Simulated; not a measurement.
The nickel ion Ni4+, configuration [Ne] 3s2 3p5.75 3d6 4f0.25 (fractional occupations, a model configuration).

Method: scalar-relativistic Kohn-Sham, LDA (Slater exchange, Perdew-Wang correlation), spin-polarised, spherical densities, point nucleus; open shells are filled with parallel spins first; computed with a radial shooting solver on a logarithmic mesh with Libxc functionals.

Energy parts (eV):
part                      energy
total                 -41161.598
kinetic                41721.219
electron-nucleus      -97269.475
Hartree                15987.618
exchange-correlation   -1600.960

Orbitals (lengths in bohr, moments of r in powers of bohr; <r^-3> diverges for s and p1/2; r(90%) holds 90 % of the orbital's charge):
orbital  occ.  eigenvalue (eV)   <r^-3>  r(90%)
1s up       1        -8264.635        -  0.0968
1s down     1        -8264.449        -  0.0968
2s up       1        -1050.744        -   0.380
2s down     1        -1047.722        -   0.380
2p up       3        -914.7888    622.3   0.353
2p down     3        -912.3942    624.4   0.352
3s up       1        -178.9139        -    1.08
3s down     1        -173.3023        -    1.09
3p up       3        -139.0854    85.22    1.15
3p down  2.75        -133.6006    83.59    1.16
3d up       5         -74.7750    8.906    1.35
3d down     1         -69.4685    8.616    1.40
4f up    0.25         -17.0916  0.05040    5.44
4f down     0         -16.3749  0.04502    5.61

The highest occupied level is 4f up at -17.092 eV. Summed over all electrons, <r^2> = 14.45 bohr^2, which gives a Langevin (diamagnetic) susceptibility term of -11.4 x 10^-6 cm^3/mol. Spin moment in Bohr magnetons: 4.5. The density falls to 0.001 e/bohr^3 at r = 2.73 bohr.

Cost: the run behind this needed 0.16 s (wall time) on one thread (processor not recorded).
